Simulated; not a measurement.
Charge is removed step by step from the 1s1/2 level of Pa34+, starting from [Kr] 4d10 4f11. Method: Dirac Kohn-Sham, PBE, spin-unpolarised, spherical densities, finite nucleus; open shells are shared between the two j in proportion to 2j + 1; Fermi nuclear charge, rms radius 5.6995 fm; computed with a radial shooting solver on a logarithmic mesh with Libxc functionals.

removed (e)  E - E(0) (eV)  eigenvalue (eV)  E minus straight line (eV)
0                    0.000          -113775                       0.000
0.25                 28493          -114167                    -145.917
0.5                  57083          -114556                    -194.193
0.75                 85771          -114944                    -145.331
1                   114555          -115328                       0.000

Removing the whole electron costs 114555 eV by Delta-SCF, against 113775 eV from minus the eigenvalue at the starting occupation. Slater's transition state (half an electron removed) gives 114556 eV. Integrating minus the eigenvalue over the occupation (Janak's theorem) gives 114555 eV. The mean slope of the eigenvalue, de/dn, is 1550 eV per electron.

Time and hardware: 5 timed runs behind this needed 0.09 s of wall time each, on one thread (processor not recorded).
